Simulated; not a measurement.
The numbers below are computed, except where a source is named.
The mean radii <r> (bohr) of the occupied orbitals of an atom or ion are listed with their occupations. Level of theory: scalar-relativistic Kohn-Sham, B86b exchange with PBE correlation, spin-polarised, spherical densities, point nucleus (a radial shooting solver on a logarithmic mesh with Libxc functionals).

orbital  occ.      <r>
1s down     1  0.01431
1s up       1  0.01431
2s up       1  0.06016
2s down     1  0.06016
2p up       3  0.05562
2p down     3  0.05562
3s up       1   0.1552
3s down     1   0.1552
3p up       3   0.1588
3p down     3   0.1588
3d up       5   0.1442
3d down     5   0.1442
4s up       1   0.3376
4s down     1   0.3376
4p up       3   0.3625
4p down     3   0.3625
4d up       5   0.3773
4d down     5   0.3773
4f up       7   0.3787
4f down     7   0.3787
5s up       1   0.7139
5s down     1   0.7139
5p up       3   0.8045
5p down     3   0.8046
5d up       5   0.9604
5d down     5   0.9602
6s up       1    1.600
6s down     1    1.594
6p up       3    1.960
6p down     3    1.948
6d up       1    2.945

Name the element and its charge. Open shells, if any, are filled with parallel spins first.

Answer. Z = 89, actinium, charge +2: Ac2+ in [Rn] 6d1. The 1s radius gives Z: for a bare nucleus <r> = (2 gamma + 1)/(2Z) with gamma = sqrt(1 - (Z/c)^2), 0.01416 bohr for Z = 89, and screening makes it slightly larger (0.01431 here). The occupations add up to 87, and the charge is Z minus that.

Timing: the calculation behind this took 0.33 s of wall time on one thread of Arm Neoverse V2. The host was shared, so the time is rough.
